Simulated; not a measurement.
Q: The mean radii <r> (bohr) of the occupied orbitals of an atom or ion are listed with their occupations. All-electron calculation, Dirac Kohn-Sham, PBE, spin-unpolarised, spherical densities, finite nucleus; Fermi nuclear charge, rms radius of each element as measured or else 0.836 A^(1/3) + 0.57 fm. Program: a radial shooting solver on a logarithmic mesh with Libxc functionals.

orbital  occ.      <r>
1s1/2       2  0.01035
2s1/2       2  0.04245
2p1/2       2  0.03319
2p3/2       4  0.04605
3s1/2       2   0.1121
3p1/2       2   0.1038
3p3/2       4   0.1267
3d3/2       4   0.1082
3d5/2       6   0.1145
4s1/2       2   0.2404
4p1/2       2   0.2361
4p3/2       4   0.2781
4d3/2       4   0.2697
4d5/2       6   0.2810
4f5/2       6   0.2604
4f7/2       8   0.2657
5s1/2       2   0.4746
5p1/2       2   0.4825
5p3/2       4   0.5601
5d3/2       4   0.5879
5d5/2       6   0.6095
6s1/2       2   0.8893
5f5/2       6   0.6710
5f7/2       1   0.6815
6p1/2       2   0.9241

Name the element and its charge.

A: Z = 109, meitnerium, charge +20: Mt20+ in [Hg] 5f(5/2: 6, 7/2: 1) 6p(1/2: 2, 3/2: 0). The 1s radius gives Z: for a bare nucleus <r> = (2 gamma + 1)/(2Z) with gamma = sqrt(1 - (Z/c)^2), 0.01015 bohr for Z = 109, and screening makes it slightly larger (0.01035 here). The occupations add up to 89, and the charge is Z minus that.

Timing: the calculation behind this took 0.2 s (wall time) on one thread (processor not recorded).
